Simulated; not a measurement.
Reactions of `B[SiH2]OC`.

Calculated with an electronic-structure code (gas phase, PBE0-D4/def2-TZVP geometries, no zero-point term in ΔE). CBS: MP2 limit from def2 TZ/QZ plus the TZ coupled-cluster correction, frozen cores. This one scheme is used for every species. Functionals use def2-TZVPP. For Ge outer-core shells are correlated without core-valence functions, which leaves a few kJ/mol of doubt a bond. Scalar relativity is left out up to krypton. Each species was taken in one conformer, which may not be the lowest. Close contacts that the SMILES don't draw, and that count in the energies: Cl···B 2.10 Å in `B[SiH2][SiH2][SiH2]Cl`.

```
                                                                 reaction  CCSD(T)/CBS(def2) (kcal/mol)
                    `B[SiH2]OC` + `FCC[SiH3]` → `B[SiH2]C[SiH3]` + `COCF`                          19.1
        `B[SiH2]OC` + `N[SiH2][SiH2]Cl` → `B[SiH2][SiH2][SiH2]Cl` + `CON`                          74.2
                  `B[SiH2]OC` + `N#CO[SiH3]` → `CO[SiH2]C#N` + `BO[SiH3]`                         -71.1
                 `B[SiH2]OC` + `[NH2][GeH3]` → `B[NH][GeH3]` + `CO[SiH3]`                             ?
      `B[SiH2]OC` + `C[SiH](S)N[SiH3]` → `B[SiH2]N[SiH3]` + `CO[SiH](C)S`                          -0.5
`B[SiH2]OC` + `CO[Si](O)(O)O[SiH3]` → `B[SiH](O)OC` + `CO[SiH](O)O[SiH3]`                           3.1
                      `B[SiH2]OC` + `F[SiH2]F` → `CO[SiH2]F` + `B[SiH2]F`                             ?
                                   `B[SiH2]OC` + H₂O → `B[SiH2]O` + CH₃OH                           1.9
                                    `B[SiH2]OC` + CH₄ → `CO[SiH2]C` + BH₃                             ?
                 `B[SiH2]OC` + `[NH2][GeH3]` → `CO[SiH2][NH][GeH3]` + BH₃                         -23.5
```

Fill in the missing values. (Best estimate.)

The program gave: `B[SiH2]OC` + `[NH2][GeH3]` → `B[NH][GeH3]` + `CO[SiH3]`: -41.2 kcal/mol; `B[SiH2]OC` + `F[SiH2]F` → `CO[SiH2]F` + `B[SiH2]F`: -0.6 kcal/mol; `B[SiH2]OC` + CH₄ → `CO[SiH2]C` + BH₃: -4.1 kcal/mol.

Largest T1 diagnostic: 0.014, for `N#CO[SiH3]`.

Wall times of runs on species here (3 to 15 atoms): PBE0-D4/def2-TZVPP single point (29 runs), 0.2 to 15 s each on 2 to 4 threads, plus one NVIDIA H100 GPU for 5 of the runs; PBE0-D4/def2-TZVP relaxation (29 runs), 0.8 s to 2.6 min each on 2 to 4 threads, plus one NVIDIA H100 GPU for 5 of the runs; CCSD(T)/def2-TZVPP single point (29 runs), 0.3 s to 9.1 min each on 2 to 4 threads, plus one NVIDIA H100 GPU for 6 of the runs; PBE0-D4/def2-TZVP vibrational analysis (22 runs), 0.8 s to 4.8 min each on 2 to 4 threads. They ran on various AMD EPYC, Arm Neoverse and Intel Xeon processors (where recorded). Some hosts and some GPUs were shared, and the program was a development build.
